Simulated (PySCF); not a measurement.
Compound: C4H6N2O.
Geometry (GFN2-xTB, Å), atoms numbered from 1 in this order:
```
atom  x, y, z in Å
N1     2.3406    1.9302    0.3154
C2     1.9068    0.8728    0.2924
C3     1.3141   -0.4387    0.2376
C4     0.0914   -0.4390   -0.6985
N5    -0.9421    0.4546   -0.2323
C6    -2.0484   -0.0038    0.3873
O7    -2.3084   -1.1662    0.5644
H8     1.0077   -0.7307    1.2457
H9     2.0590   -1.1511   -0.1244
H10    0.3942   -0.1504   -1.7093
H11   -0.3453   -1.4405   -0.7189
H12   -0.7615    1.4446   -0.2848
H13   -2.7124    0.8187    0.7079
```

Structure optimised with GFN2-xTB, isolated species.

Take the most abundant isotopes and a rigid rotor. The values belong to one conformer with, in the numbering `[N:1]#[C:2][CH2:3][CH2:4][NH:5][CH:6]=[O:7]`, C2–C3–C4–N5 -62°, C3–C4–N5–C6 -103°, C4–N5–C6–O7 -3°.

Task: Give the principal moments of inertia and the rotational constants in MHz.

Result: Ia = 70.58, Ib = 368.46, Ic = 398.93 u·Å²; 505379 MHz·u·Å²/I gives A = 7160, B = 1372, C = 1267 MHz.

Task: Classify the top.

Result: A near-prolate asymmetric top; Ray's κ = -0.964.

Task: Is it planar, by Δ = Ic − Ia − Ib?

Result: Not planar: Δ = Ic − Ia − Ib = -40.11 u·Å². For a rigid frame Δ = −2 Σ m c², so Σ m c² = 20.06 u·Å² lies off the ab plane: 5.69 from hydrogen and 14.37 from heavier atoms. The atom farthest from that plane is 1.75 Å away.

Task: Where do the levels up to J = 5 lie, in cm⁻¹?

Result: Above 0(0,0):
J = 1: 1(0,1) 0.0880, 1(1,1) 0.2811, 1(1,0) 0.2846
J = 2: 2(0,2) 0.2640, 2(1,2) 0.4536, 2(1,1) 0.4641, 2(2,1) 1.0433, 2(2,0) 1.0434
J = 3: 3(0,3) 0.5278, 3(1,3) 0.7124, 3(1,2) 0.7333, 3(2,2) 1.3074, 3(2,1) 1.3076, 3(3,1) 2.2815, 3(3,0) 2.2815
J = 4: 4(0,4) 0.8794, 4(1,4) 1.0573, 4(1,3) 1.0923, 4(2,3) 1.6594, 4(2,2) 1.6601, 4(3,2) 2.6336, 4(3,1) 2.6336, 4(4,1) 3.9973, 4(4,0) 3.9973
J = 5: 5(0,5) 1.3185, 5(1,5) 1.4884, 5(1,4) 1.5408, 5(2,4) 2.0993, 5(2,3) 2.1009, 5(3,3) 3.0738, 5(3,2) 3.0739, 5(4,2) 4.4375, 5(4,1) 4.4375, 5(5,1) 6.1908, 5(5,0) 6.1908

Task: Estimate the classical rotational partition function at 10 K, 25 K and 100 K.

Result: Point group C1, symmetry number σ = 1; q = (√π/σ)·√((kT/h)³/(ABC)), k/h = 20836.6 MHz/K: 1510 at 10 K, 5970 at 25 K, 47800 at 100 K.

Stationary, but not proved a minimum. No vibrational averaging or centrifugal distortion is included, and the geometry carries the error of its method.

The numbers are calculated, not measured.

Time and hardware: the B3LYP/pcJ-1 indirect spin-spin coupling run behind this (13 atoms in its input) took 75 s of wall time on one thread (processor not recorded).
